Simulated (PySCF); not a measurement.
Method: PBE-D3(BJ)/def2-TZVP // PBE0-D3(BJ)/def2-SVP (PySCF). Isolated molecules, 0 K electronic values unless said otherwise. One relaxed conformer stands for a flexible species; it need not be the lowest. 

Reference species (SMILES): `[SH][Sn]([O]C)([O]C)[O]C` (neutral, multiplicity 1).

- S1 oscillator strength = 0.003
- HOMO = -6.32 eV
- LUMO = -2.70 eV
- HOMO–LUMO gap = 3.62 eV

After one change: the S1 oscillator strength hardly moves; the HOMO is nearly the same; the LUMO rises by 0.05 eV; the HOMO–LUMO gap goes up by 0.07 eV.

What was changed between the two runs? The new species is one of these.
A. `C[O][Sn]([O]C)([O]C)[O]C`
B. `C[O][Sn]([SH])([SH])[SH]`
C. `[SH][Sn]([SH])([SH])[SH]`

A, `C[O][Sn]([O]C)([O]C)[O]C`
